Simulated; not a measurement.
Correlation energies from several functionals, in hartree. Species: Cs [Xe] 6s1; Si2+ [Ne] 3s2; As3+ [Ar] 3d10 4s2; Am15+ [Hg]. Method: non-relativistic Kohn-Sham, exchange-only LDA, spin-polarised, spherical densities, point nucleus; computed with a radial shooting solver on a logarithmic mesh with Libxc functionals. Every spin shell is full or empty, so the densities are truly spherical. Functionals are evaluated on that one density, not self-consistently.

| functional | Cs | Si2+ | As3+ | Am15+ |
|---|---|---|---|---|
| PW92 | -5.2552 | -0.96657 | -2.8153 | -9.1152 |
| PZ | -5.2559 | -0.96434 | -2.8121 | -9.1305 |
| Wigner | -2.9006 | -0.62316 | -1.6099 | -4.4008 |
| Chachiyo | -5.1879 | -0.94926 | -2.7752 | -9.0331 |
| PBE | -2.9523 | -0.43188 | -1.4748 | -5.2722 |
| PBEsol | -3.3381 | -0.51259 | -1.6907 | -5.8981 |
| LYP | -2.7793 | -0.49729 | -1.4963 | -4.5776 |
| AM05 | -4.9014 | -0.87018 | -2.5974 | -8.6181 |
| OP (B88) | -2.6979 | -0.47839 | -1.4454 | -4.5182 |
| revTPSS | -2.9882 | -0.44896 | -1.5003 | -5.3040 |
| SCAN | -2.9520 | -0.43748 | -1.4887 | -5.2944 |
| r2SCAN | -2.9710 | -0.44127 | -1.4994 | -5.3080 |
| B95 | -3.6103 | -0.51630 | -1.7965 | -6.7658 |
| Tao-Mo | -2.8537 | -0.39224 | -1.4105 | -5.1693 |

Timing: 4 timed runs behind this took 0.1 to 0.26 s of wall time each, on one thread (processor not recorded).
